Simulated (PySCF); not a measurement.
15N chemical shifts

Averaged over atoms made equivalent by symmetry, fast rotation or ring inversion, no relativistic terms, one conformer, gas phase. PBE0/pcSseg-1 with gauge-including orbitals; structure optimised with GFN2-xTB; PySCF 2.14.

Shieldings were converted by a linear fit to measured shifts: 15N (scatter 6.3 ppm rms vs CH3NO2, solution or neat liquid). Occasional misses reach two or three times the rms, and more in compound classes unlike the fitted ones.

Question: Give the 15N shifts of `CO[C@@H](C#N)[Si@H](N)O[SiH3]`, `C/C=C/[SiH2]C#N`, `CC#C/C=N/[SiH3]`, `C=Nc1cc(CC)n[nH]1`, `CC(=O)N(C)[SiH2]C#N`.

Answer: 
| compound | environment | δ (ppm) |
| --- | --- | --- |
| [CH3:1][O:2][C@@H:3]([C:4]#[N:5])[Si@H:6]([NH2:7])[O:8][SiH3:9] | N5: nitrile nitrogen | -103.3 |
| [CH3:1][O:2][C@@H:3]([C:4]#[N:5])[Si@H:6]([NH2:7])[O:8][SiH3:9] | N7: nitrogen bonded to Si, 2 H | -372.0 |
| C/C=C/[SiH2]C#N | nitrile nitrogen | -59.9 |
| CC#C/C=N/[SiH3] | imine nitrogen | -18.2 |
| [CH2:1]=[N:2][c:3]1[cH:4][c:5]([CH2:6][CH3:7])[n:8][nH:9]1 | N2: imine nitrogen | -59.1 |
| [CH2:1]=[N:2][c:3]1[cH:4][c:5]([CH2:6][CH3:7])[n:8][nH:9]1 | N8: pyridine-type nitrogen of an azole | -86.7 |
| [CH2:1]=[N:2][c:3]1[cH:4][c:5]([CH2:6][CH3:7])[n:8][nH:9]1 | N9: pyrrole-type ring nitrogen | -186.3 |
| [CH3:1][C:2](=[O:3])[N:4]([CH3:5])[SiH2:6][C:7]#[N:8] | N8: nitrile nitrogen | -68.6 |
| [CH3:1][C:2](=[O:3])[N:4]([CH3:5])[SiH2:6][C:7]#[N:8] | N4: amide-type nitrogen | -274.7 |

Run times: 5 timed runs behind this (PBE0/pcSseg-1 NMR shielding; inputs of 13 to 19 atoms) took 13 s to 1.9 min of wall time each (median 26 s), on one thread of various Arm Neoverse and Intel Xeon processors. The hosts were shared with other jobs, which can slow a run.
